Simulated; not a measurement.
All-electron atom: Os III in [Kr] 4d10 4f14 5s2 5p5 5d6 6s1 (not the ground configuration). All-electron calculation, Dirac Kohn-Sham, AM05, spin-unpolarised, spherical densities, finite nucleus; open shells fill j = l - 1/2 first; Fermi nuclear charge, rms radius 5.4126 fm. Program: a radial shooting solver on a logarithmic mesh with Libxc functionals.

Normalised radial functions P(r) = r R(r) (large component), r in bohr:

r          4f7/2    6p3/2
0.002239  0.0000   0.0019
0.003561  0.0000   0.0043
0.005618  0.0000   0.0095
0.008935  0.0001   0.0204
0.0141    0.0003   0.0399
0.02242   0.0018   0.0689
0.03566   0.0090   0.0927
0.05626   0.0390   0.0702
0.08948   0.1467  -0.0364
0.1412    0.4282  -0.1316
0.2245    0.9277  -0.0025
0.3542    1.3338   0.1917
0.5634    1.2131  -0.0261
0.8889    0.6866  -0.3164
1.414     0.2210  -0.0115
2.23      0.0357   0.5369
3.547     0.0019   0.5757
5.597     0.0000   0.2071
8.901     0.0000   0.0187

4f7/2: eigenvalue -73.532 eV, 0 radial nodes, <r> = 0.559 bohr, 90 % of the charge inside 0.912 bohr. 6p3/2 (empty): eigenvalue -14.268 eV, 4 radial nodes at r = 0.0787, 0.226, 0.546, 1.43 bohr, <r> = 3.25 bohr, 90 % of the charge inside 4.71 bohr.

Cost: the run behind this took 0.17 s of wall time on one thread (processor not recorded).
